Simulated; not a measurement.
Values are calculated unless marked as measured or tabulated.
Pd+, configuration [Kr] 4d9.

Level of theory: scalar-relativistic Kohn-Sham, PBEsol, spin-unpolarised, spherical densities, finite nucleus; Fermi nuclear charge, rms radius 4.5318 fm (a radial shooting solver on a logarithmic mesh with Libxc functionals).

Energy parts (eV):
part                       energy
total                 -137227.025
kinetic                142322.585
electron-nucleus      -331175.843
Hartree                 55465.291
exchange-correlation    -3839.057

Orbitals (lengths in bohr, moments of r in powers of bohr; <r^-3> diverges for s and p1/2):
| orbital | occ. | eigenvalue (eV) | <r^-3> |
|---|---|---|---|
| 1s | 2 | -24162.79 | - |
| 2s | 2 | -3537.740 | - |
| 2p | 6 | -3173.638 | 3502 |
| 3s | 2 | -646.8498 | - |
| 3p | 6 | -527.1743 | 617.7 |
| 3d | 10 | -336.9058 | 84.10 |
| 4s | 2 | -96.5931 | - |
| 4p | 6 | -62.4100 | 99.66 |
| 4d | 9 | -14.6182 | 7.460 |
| 5s | 0 | -10.9951 | - |
| 5p | 0 | -6.1304 | 5.611 |

The highest occupied level is 4d at -14.618 eV. The density falls to 0.001 e/bohr^3 at r = 3.66 bohr. Summed over all electrons, <r^2> = 36.00 bohr^2, which gives a Langevin (diamagnetic) susceptibility term of -28.5 x 10^-6 cm^3/mol. For comparison, the ionisation energy in NIST's Atomic Spectra Database is 19.4 eV (semi-empirical). In exact Kohn-Sham theory the highest level is minus the ionisation energy, but local and semilocal functionals leave it too shallow, through self-interaction and a potential that decays too fast; potentials with the right tail come closer.

Beside tabulated values, note that spin-unpolarised runs miss the spin-polarisation part of the exchange energy of open shells.

Time and hardware: the calculation behind this needed 0.1 s (wall time) on one thread of Arm Neoverse V2. The host was shared, so the time is rough.
